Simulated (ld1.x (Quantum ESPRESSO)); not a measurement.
# Logarithmic derivatives: uranium, TM

U (Z = 92), norm-conserving Troullier–Martins (Kleinman–Bylander form), made with ld1.x (Quantum ESPRESSO) 7.5 (PBEsol, fully relativistic). Core [Xe] 4f14 5d10 6s2, reference 5f3 6p6 6d1 7s2 7p0. Waves: 7s (bound): rc 2.65 bohr; 6d (bound): rc 2.90 bohr; 5f (bound): rc 1.80 bohr; 6p (bound): rc 1.65 bohr. Local part: the p channel. Core correction: none.

Open shells are filled in proportion to 2j + 1 (rel_dist='average').

The phase is arctan(r·u′/u) with u = r·R(r), unwrapped; energies in Ry, scanned from -4 to 5 Ry. A pole is an energy at which the radial function vanishes at the test radius. The pseudo phase is shifted by a multiple of π to meet the all-electron one at the reference energy, and phase errors are pseudo minus all-electron; the curves can meet again beyond the range given. Levels narrower than the energy grid can be missing from the lists of poles.

```csv
channel,radius (bohr),reference energy (Ry),"poles, all-electron","poles, pseudo",unbroken range about the reference energy with phases within 0.05 rad,phase error 1 Ry above the reference energy (rad)
s,3.15,-0.31,"-3.46, 2.10","-0.03, 3.16",-3.2 to -0.2,-2.955
p1/2,3.15,-2.20,"-2.10, 3.12","-1.55, 3.46",not even at the reference energy,-3.036
p3/2,3.15,-1.55,"-1.32, 3.99","-1.55, 3.46",not even at the reference energy,-0.051
d3/2,3.15,-0.20,0.65,0.64,below 2.2,-0.003
d5/2,3.15,-0.16,0.79,0.78,below 2.3,-0.004
f5/2,3.15,-0.27,"-0.18, 3.58","-0.18, 3.80",below 1.2,+0.008
f7/2,3.15,-0.21,"-0.11, 3.64","-0.11, 3.85",below 1.3,+0.008
```

An occupied level of the Bessel-basis test differs from the generator's by 0.58 Ry, so cutoffs and ghosts were not judged. The potential misses its own reference levels by up to 6.4 eV, so it is not fit for use.

Phases in the d3/2 channel:

| E (Ry) | all-electron | pseudo |
| --- | --- | --- |
| -4.00 | 1.405 | 1.404 |
| -3.76 | 1.399 | 1.399 |
| -3.52 | 1.392 | 1.392 |
| -3.28 | 1.385 | 1.384 |
| -3.04 | 1.376 | 1.376 |
| -2.80 | 1.366 | 1.366 |
| -2.56 | 1.355 | 1.355 |
| -2.32 | 1.341 | 1.341 |
| -2.08 | 1.324 | 1.324 |
| -1.84 | 1.303 | 1.302 |
| -1.60 | 1.275 | 1.274 |
| -1.36 | 1.236 | 1.235 |
| -1.12 | 1.177 | 1.176 |
| -0.88 | 1.076 | 1.075 |
| -0.64 | 0.865 | 0.864 |
| -0.40 | 0.274 | 0.273 |
| -0.16 | -0.788 | -0.788 |
| 0.08 | -1.265 | -1.266 |
| 0.32 | -1.448 | -1.449 |
| 0.56 | -1.544 | -1.546 |
| 0.80 | -1.607 | -1.610 |
| 1.04 | -1.657 | -1.661 |
| 1.28 | -1.701 | -1.708 |
| 1.52 | -1.746 | -1.756 |
| 1.76 | -1.797 | -1.814 |
| 2.00 | -1.862 | -1.890 |
| 2.24 | -1.953 | -2.007 |
| 2.48 | -2.102 | -2.220 |
| 2.72 | -2.386 | -2.679 |
| 2.96 | -2.968 | -3.480 |
| 3.20 | -3.701 | -4.045 |
| 3.44 | -4.121 | -4.301 |
| 3.68 | -4.324 | -4.433 |
| 3.92 | -4.436 | -4.511 |
| 4.16 | -4.507 | -4.564 |
| 4.40 | -4.556 | -4.603 |
| 4.64 | -4.592 | -4.633 |
| 4.88 | -4.621 | -4.658 |

Time and hardware: the calculation behind this took 6.8 s on one thread (processor not recorded).
